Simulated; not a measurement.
Consider the ligand exchange at a Ge–C bond: `C[CH2][GeH2][Cl]` + `O[SiH2]F` → `F[SiH2][O][GeH2][Cl]` + `CC`.

Calculated with an electronic-structure code (gas phase, PBE0-D4/def2-TZVP geometries, no zero-point term in ΔE). CCSD(T)/CBS adds triple-zeta CCSD(T) − MP2 to the extrapolated MP2 energy (def2 sets, frozen cores). This one scheme is used for every species. DFT in def2-TZVPP. B3LYP here is the variant with VWN-RPA as its local correlation; programs differ in this. HSE06 is defined as in plane-wave codes. For Ge outer-core shells are correlated without core-valence functions, which leaves a few kJ/mol of doubt a bond. Scalar relativity is left out up to krypton. Each species was taken in one conformer, which may not be the lowest.

`C[CH2][GeH2][Cl]`:

Z-matrix (Å, degrees):
```
C
C 1 1.521
H 1 1.093 2 111.6
H 1 1.093 2 111.1 3 -120.0
H 1 1.092 2 111.2 3 120.1
Ge 2 1.949 1 113.2 3 -60.9
H 2 1.095 1 111.3 3 59.6
H 2 1.093 1 111.2 3 178.5
Cl 6 2.168 2 107.3 1 -60.5
H 6 1.538 2 112.6 1 55.5
H 6 1.537 2 113.4 1 -177.4
```

`O[SiH2]F`:

Z-matrix (Å, degrees):
```
Si
F 1 1.596
O 1 1.630 2 111.0
H 1 1.482 2 106.0 3 121.4
H 1 1.474 2 108.2 3 -116.3
H 3 0.958 1 119.1 2 71.8
```

`F[SiH2][O][GeH2][Cl]`:

```xyz
9

F    -0.087    2.096   -0.990
Si   -1.101    0.914   -0.637
O    -0.283   -0.480   -0.487
Ge    1.071   -1.102    0.456
Cl    0.985   -0.196    2.400
H    -2.036    0.765   -1.770
H    -1.774    1.286    0.626
H     2.381   -0.678   -0.208
H     0.845   -2.605    0.610
```

`CC`:

```xyz
8

C     0.009    0.446    0.615
C    -0.009   -0.446   -0.615
H    -0.798    0.189    1.305
H     0.951    0.352    1.161
H    -0.111    1.498    0.346
H     0.798   -0.189   -1.305
H    -0.951   -0.352   -1.161
H     0.111   -1.498   -0.346
```

```
             level  ΔE (kJ/mol)  difference from CCSD(T)/CBS
       LDA (SPW92)        -44.4                         10.0
            PBE-D4        -50.6                          3.8
         revPBE-D4        -51.2                          3.2
           BLYP-D4        -61.0                         -6.6
          B3LYP-D4        -62.4                         -8.0
        r2SCANh-D4        -59.0                         -4.6
          HSE06-D4        -53.0                          1.4
          BHLYP-D4        -68.4                        -14.0
           ωB97M-V        -57.2                         -2.8
           r2SCANh        -59.0                         -4.6
           r2SCAN0        -58.8                         -4.4
             BHLYP        -67.2                        -12.8
     CCSD/def2-SVP        -73.1                        -18.7
     HF/def2-QZVPP        -80.9                        -26.5
SCS-MP2/def2-QZVPP        -61.1                         -6.7
    CCSD/CBS(def2)        -56.0                         -1.6
       CCSD(T)/CBS        -54.4                            0
```

Largest T1 diagnostic among the species: 0.011.

From BLYP to BHLYP (50 % exact exchange), in def2-TZVPP and without D4, ΔE moves by −5.9 kJ/mol. Leaving LDA and LC-ωPBE aside and taking each functional with its dispersion term where it has one, the values spread over 17.8 kJ/mol, from BHLYP-D4 to PBE-D4. LDA lies +6.1 kJ/mol from PBE without D4.

CCSD(T)/CBS has its own doubt, a few kJ/mol and more with outer-core shells, so smaller differences from it don't rank the levels.

Wall-clock times of runs on species here (6 to 11 atoms): revPBE-D4/def2-TZVPP single point (4 runs), 0.6 to 2.4 s each on 2 to 4 threads; HSE06-D4/def2-TZVPP single point, 1.7 s on 2 threads; LC-wPBE/def2-TZVPP single point (2 runs), 2.4 to 3.2 s each on 4 threads; B97M-V/def2-TZVPP single point (4 runs), 1.8 to 11 s each on 2 to 4 threads; MP2/def2-QZVPP single point (3 runs), 7.5 to 21 s each on 2 to 4 threads; CCSD(T)/def2-QZVPP single point, 4.8 min on 2 threads. The processor was Intel Xeon Platinum 8488C (where recorded). Some hosts were shared, so the times are rough. The program was a development build.
